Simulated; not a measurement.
A made-up structure of C$_{2}$H$_{3}$NSi, singlet:

```xyz
7
angstrom
Si 0.8753 0.2723 0.2157
C -0.8455 -0.2697 -0.2562
C -1.8875 -0.6797 -1.1157
N -2.0229 -0.5238 0.2446
H -2.1599 -1.0508 -2.0705
H 0.9672 0.5053 1.6752
H 1.1346 1.5147 -0.5477
```

It is relaxed with PBE-D4/def2-SVP and then PBE0-D4/def2-TZVP. Atoms count as bonded within 1.22 times the sum of their covalent radii (H–H: 0.88 Å). The end point is not checked to be a true minimum.

(1) Does its bonding change? (A judgement: the text doesn't fix the answer.)

Answers

(1) The calculation gives: No: no bond forms or breaks.

Where it ends: The first stage lowers the energy by 1.13 eV in 10 steps. It ends as C₂H₃NSi ([SiH2]=C1C=N1):
```tsv
atom	x (Å)	y (Å)	z (Å)
Si1	0.7350	0.3801	0.2663
C2	-0.8315	-0.1631	-0.2153
C3	-1.8109	-0.6721	-1.0612
N4	-2.0071	-0.9572	0.1562
H5	-2.2714	-0.8311	-2.0269
H6	0.8963	0.6762	1.7051
H7	1.3510	1.3353	-0.6788
```

For scale, one of the runs: PBE0-D4/def2-TZVP relaxation, 148 basis functions, launched by `dft run in.yaml --threads 2 --pin off --events-out ev --progress --plain --max-ram 4352MiB`. The run took about 29 s on 2 CPU threads of an Arm Neoverse V1 (shared host).
